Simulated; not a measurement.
Level of theory: CAM-B3LYP-D3(BJ)/def2-SVP // B3LYP-D3(BJ)/def2-SVP. Gas-phase values, no solvent. One relaxed conformer stands for a flexible species; it need not be the lowest.

Reference species: adamantane-like cage (HSi)3(n-butylSi)O6 (neutral, multiplicity 1).

```json
{
  "HOMO–LUMO gap": "12.43 eV",
  "LUMO": "2.20 eV",
  "HOMO": "-10.23 eV"
}
```

After one change: the HOMO–LUMO gap drops by 0.48 eV; the LUMO stays essentially unchanged; the HOMO increases by 0.48 eV.

Problem. Name the change that produced these shifts. The new species is one of these.
A) adamantane-like cage (HSi)3(vinylSi)O6
B) adamantane-like cage (HSi)3(trifluoromethylSi)O6
C) adamantane-like cage (HSi)3(cyclopentylSi)O6
D) adamantane-like cage (HSi)3(tert-butylSi)O6

Solution. D, adamantane-like cage (HSi)3(tert-butylSi)O6
